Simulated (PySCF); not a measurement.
# How methods differ on the excitation energy of Po

Po [Xe] 4f14 5d10 6s2 6p4 (3P) → Po [Xe] 4f14 5d10 6s1 6p4 7s1 (5P), as a difference of total energies. Computed with PySCF 2.14 in aug-cc-pwCVTZ-PP with ECP60MDF (8s7p6d4f1g, 96 functions), with scalar relativity through the core potential. Correlated levels: valence: 5s2 5p6 5d10 frozen. The calculations carry no spin-orbit coupling.

| method | excitation energy (cm⁻¹) |
| --- | --- |
| UHF | 124970 |
| MP2 (valence) | 124930 |
| SCS-MP2 (valence) | 125910 |
| CCSD (valence) | 119670 |
| CCSD(T) (valence) | 110370 |

Spin-orbit coupling is strong in these open shells (close to jj coupling). The scalar numbers leave it out and a first-order estimate fails, so it can dominate the gap to the real levels.

The upper state lies above the first ionisation limit, where it may autoionise and the basis confines it. A Rydberg-like electron needs more diffuse functions than a valence basis has.

The promoted electron is Rydberg-like, and one or two diffuse shells describe it only roughly, which tends to raise the upper state.

The coupled-cluster amplitudes are large for the upper state (T1 above 0.03 or a double amplitude above 0.15), so a single reference is strained.
